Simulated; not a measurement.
Reactions of C5H13N (`CCCCNC`).

Isolated molecules relaxed with PBE0-D4/def2-TZVP; ΔE leaves out vibrations. CBS: MP2 limit from def2 TZ/QZ plus the TZ coupled-cluster correction, frozen cores. This one scheme is used for every species, atoms too. DFT in def2-TZVPP. Open shells (•) are unrestricted, without spin–orbit coupling. Spin–orbit coupling would lower the free atoms: a little for C. For Br, Mg outer-core shells are correlated without core-valence functions, so the limit isn't a true one: a few kJ/mol of doubt a bond, and 10 to 20 or more in all where bonds break to atoms. Scalar relativity is left out up to krypton. Each species was taken in one conformer, which may not be the lowest.

| reaction | CCSD/CBS(def2) (kcal/mol) | PBE0-D4 (kcal/mol) | ωB97X-V (kcal/mol) | CCSD(T)/CBS(def2) (kcal/mol) |
| --- | --- | --- | --- | --- |
| `CCCCNC` + `C=CCC` → `C=CCCCCC` + `CNC` | 1.9 | 1.9 | 1.9 | 1.7 |
| `CCCCNC` → 5 C• + 13 H• + N• | 1734.1 | 1766.3 | 1759.1 | 1754.5 |
| `CCCCNC` + HBr → `CCCCBr` + CH₃NH₂ | -3.8 | -3.0 | -2.6 | -3.8 |
| `CCCCNC` + `[OH][Mg][OH]` → `C[O][Mg][OH]` + `CCCCN` | 7.5 | 7.4 | 7.3 | 7.8 |
| `CCCCNC` + H₂ → `CCCNC` + CH₄ | -16.7 | -16.4 | -16.2 | -15.9 |
| `CCCCNC` + H₂ → `CCNC` + `CC` | -15.6 | -15.2 | -14.8 | -14.4 |
| `CCCCNC` + H₂O → `CNCO` + `CCC` | 7.1 | 5.7 | 5.1 | 7.6 |
| `CCCCNC` → `[CH2]` (triplet) + `CCCCN` | 95.0 | 97.5 | 100.9 | 97.7 |

Largest T1 diagnostic: 0.011, for `[CH2]` (triplet).

Wall times of runs on species here (2 to 21 atoms): PBE0-D4/def2-TZVPP single point (19 runs), 0.05 to 10 s each on 2 to 4 threads, plus one NVIDIA H100 GPU for 3 of the runs; PBE0-D4/def2-TZVP vibrational analysis (16 runs), 0.15 s to 2.6 min each on 2 to 4 threads, plus one NVIDIA H100 GPU for one of the runs. They ran on various AMD EPYC, Arm Neoverse and Intel Xeon processors (where recorded). Some hosts and some GPUs were shared with other jobs. The program was a development build.
